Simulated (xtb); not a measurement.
xtb input (GFN2-xTB):

```bash
xtb mol.xyz --gfn 2 --ohess tight --chrg -1 --uhf 1
```
mol.xyz:
```
4

Lu     0.00688054    -0.03915275     0.01444581
F     -1.57591642    -0.99051218     0.03267539
F     -0.01890139     1.71722949    -0.75163041
F      1.54611830    -0.73660514     0.65298973
```

Output:

```
-----------------------------------------------------------
     |                   =====================                   |
     |                           x T B                           |
     |                   =====================                   |
     |                         S. Grimme                         |
     |          Mulliken Center for Theoretical Chemistry        |
     |                    University of Bonn                     |
      -----------------------------------------------------------

   xtb is free software: you can redistribute it and/or modify it under
   the terms of the GNU Lesser General Public License as published by
   the Free Software Foundation, either version 3 of the License, or
   (at your option) any later version.

   xtb is distributed in the hope that it will be useful,
   but WITHOUT ANY WARRANTY; without even the implied warranty of
   MERCHANTABILITY or FITNESS FOR A PARTICULAR PURPOSE.  See the
   GNU Lesser General Public License for more details.

   Cite this work as:
   * C. Bannwarth, E. Caldeweyher, S. Ehlert, A. Hansen, P. Pracht,
     J. Seibert, S. Spicher, S. Grimme, WIREs Comput. Mol. Sci., 2020, 11,
     e01493. DOI: 10.1002/wcms.1493

   for GFN2-xTB:
   * C. Bannwarth, S. Ehlert and S. Grimme., J. Chem. Theory Comput., 2019,
     15, 1652-1671. DOI: 10.1021/acs.jctc.8b01176
   for GFN1-xTB:
   * S. Grimme, C. Bannwarth, P. Shushkov, J. Chem. Theory Comput., 2017,
     13, 1989-2009. DOI: 10.1021/acs.jctc.7b00118
   for GFN0-xTB:
   * P. Pracht, E. Caldeweyher, S. Ehlert, S. Grimme, ChemRxiv, 2019, preprint.
     DOI: 10.26434/chemrxiv.8326202.v1
   for GFN-FF:
   * S. Spicher and S. Grimme, Angew. Chem. Int. Ed., 2020, 59, 15665-15673.
     DOI: 10.1002/anie.202004239

   for ALPB and GBSA implicit solvation:
   * S. Ehlert, M. Stahn, S. Spicher, S. Grimme, J. Chem. Theory Comput.,
     2021, 17, 4250-4261. DOI: 10.1021/acs.jctc.1c00471

   for ddCOSMO and CPCM-X implicit solvation:
   * M. Stahn, S. Ehlert, S. Grimme, J. Phys. Chem. A,
     2023, XX, XXXX-XXXX. DOI: 10.1021/acs.jpca.3c04382

   for DFT-D4:
   * E. Caldeweyher, C. Bannwarth and S. Grimme, J. Chem. Phys., 2017,
     147, 034112. DOI: 10.1063/1.4993215
   * E. Caldeweyher, S. Ehlert, A. Hansen, H. Neugebauer, S. Spicher,
     C. Bannwarth and S. Grimme, J. Chem. Phys., 2019, 150, 154122.
     DOI: 10.1063/1.5090222
   * E. Caldeweyher, J.-M. Mewes, S. Ehlert and S. Grimme, Phys. Chem. Chem. Phys.
     2020, 22, 8499-8512. DOI: 10.1039/D0CP00502A

   for sTDA-xTB:
   * S. Grimme and C. Bannwarth, J. Chem. Phys., 2016, 145, 054103.
     DOI: 10.1063/1.4959605

   in the mass-spec context:
   * V. Asgeirsson, C. Bauer and S. Grimme, Chem. Sci., 2017, 8, 4879.
[...]
                xx          xy          yy          xz          yz          zz
 q only:       -4.111      -1.141      -2.680      -2.687       4.887       6.791
  q+dip:       -4.214      -1.171      -2.748      -2.755       5.010       6.962
   full:       -5.238      -1.455      -3.416      -3.424       6.228       8.654

           -------------------------------------------------
          |                Geometry Summary                 |
           -------------------------------------------------

      molecular mass/u    :      231.9620244
   center of mass at/Å    :       -0.0121337      -0.0089511      -0.0054998
  moments of inertia/u·Å² :        0.1053170E+03   0.1054091E+03   0.2107030E+03
rotational constants/cm⁻¹ :        0.1600656E+00   0.1599258E+00   0.8000659E-01

 * 3 selected distances

     #   Z          #   Z                                           value/Å
     1  71 Lu       2   9 F                                       1.9229804 (max)
     1  71 Lu       3   9 F                                       1.9228508
     1  71 Lu       4   9 F                                       1.9225405 (min)

 * 1 distinct bonds (by element types)

   Z      Z             #   av. dist./Å        max./Å        min./Å
   9 F   71 Lu          3     1.9227905     1.9229804     1.9225405

           -------------------------------------------------
          |               Frequency Printout                |
           -------------------------------------------------
 projected vibrational frequencies (cm⁻¹)
eigval :       -0.00    -0.00    -0.00     0.00     0.00     0.00
eigval :       17.37   116.09   116.18   355.54   382.89   383.18
 reduced masses (amu)
   1: 30.90   2: 76.34   3: 90.51   4:119.35   5:121.83   6: 28.01   7: 57.32   8: 35.04
   9: 35.03  10: 19.00  11: 41.28  12: 41.28
 IR intensities (km·mol⁻¹)
   1:  0.48   2:  1.93   3:  2.60   4:  3.53   5:  3.78   6:  0.33   7: 53.28   8: 28.57
   9: 28.57  10:  0.01  11: 69.44  12: 69.44
 Raman intensities (Ä⁴*amu⁻¹)
   1:  0.00   2:  0.00   3:  0.00   4:  0.00   5:  0.00   6:  0.00   7:  0.00   8:  0.00
   9:  0.00  10:  0.00  11:  0.00  12:  0.00
 output can be read by thermo (or use thermo option).
 writing <g98.out> molden fake output.
 recommended (thermochemical) frequency scaling factor: 1.0
           -------------------------------------------------
          |             Thermodynamic Functions             |
           -------------------------------------------------

d3h symmetry found (for desy threshold:  0.10E+00) used in thermo

          ...................................................
          :                      SETUP                      :
          :.................................................:
          :  # frequencies                           6      :
          :  # imaginary freq.                       0      :
          :  linear?                             false      :
          :  only rotor calc.                    false      :
          :  symmetry                              d3h      :
Note: The following floating-point exceptions are signalling: IEEE_UNDERFLOW_FLAG IEEE_DENORMAL
normal termination of xtb
          :  rotational number                       6      :
          :  scaling factor                  1.0000000      :
          :  rotor cutoff                   50.0000000 cm⁻¹ :
          :  imag. cutoff                  -20.0000000 cm⁻¹ :
          :.................................................:

    mode    ω/cm⁻¹     T·S(HO)/kcal·mol⁻¹    T·S(FR)/kcal·mol⁻¹   T·S(vib)
   ------------------------------------------------------------------------
       1     17.37    -2.06156 (  1.43%)    -1.36777 ( 98.57%)    -1.37772
       2    116.09    -0.94346 ( 96.67%)    -0.80670 (  3.33%)    -0.93891
       3    116.18    -0.94305 ( 96.68%)    -0.80649 (  3.32%)    -0.93852
   ------------------------------------------------------------------------

   temp. (K)  partition function   enthalpy   heat capacity  entropy
                                   cal/mol     cal/K/mol   cal/K/mol   J/K/mol
 298.15  VIB   116.                 2084.166      9.394     14.115
         ROT  0.195E+05              888.752      2.981     22.609
         INT  0.226E+07             2972.918     12.375     36.723
         TR   0.342E+28             1481.254      4.968     42.207
         TOT                        4454.1723    17.3427    78.9301   330.2434

       T/K    H(0)-H(T)+PV         H(T)/Eh          T*S/Eh         G(T)/Eh
   ------------------------------------------------------------------------
    298.15    0.709818E-02    0.102221E-01    0.375022E-01   -0.272801E-01
   ------------------------------------------------------------------------

         :::::::::::::::::::::::::::::::::::::::::::::::::::::
         ::                  THERMODYNAMIC                  ::
         :::::::::::::::::::::::::::::::::::::::::::::::::::::
         :: total free energy         -15.678291945559 Eh   ::
         ::.................................................::
         :: total energy              -15.651011803951 Eh   ::
         :: zero point energy           0.003123901968 Eh   ::
         :: G(RRHO) w/o ZPVE           -0.030404043576 Eh   ::
         :: G(RRHO) contrib.           -0.027280141608 Eh   ::
         :::::::::::::::::::::::::::::::::::::::::::::::::::::

optimized geometry written to: xtbopt.xyz

           -------------------------------------------------
          | TOTAL ENERGY              -15.651011803951 Eh   |
          | TOTAL ENTHALPY            -15.640789726533 Eh   |
          | TOTAL FREE ENERGY         -15.678291945559 Eh   |
          | GRADIENT NORM               0.000089075975 Eh/α |
          | HOMO-LUMO GAP               0.401504103495 eV   |
           -------------------------------------------------

------------------------------------------------------------------------
------------------------------------------------------------------------
 total:
 SCF:
 ANC optimizer:
 analytical hessian:
```
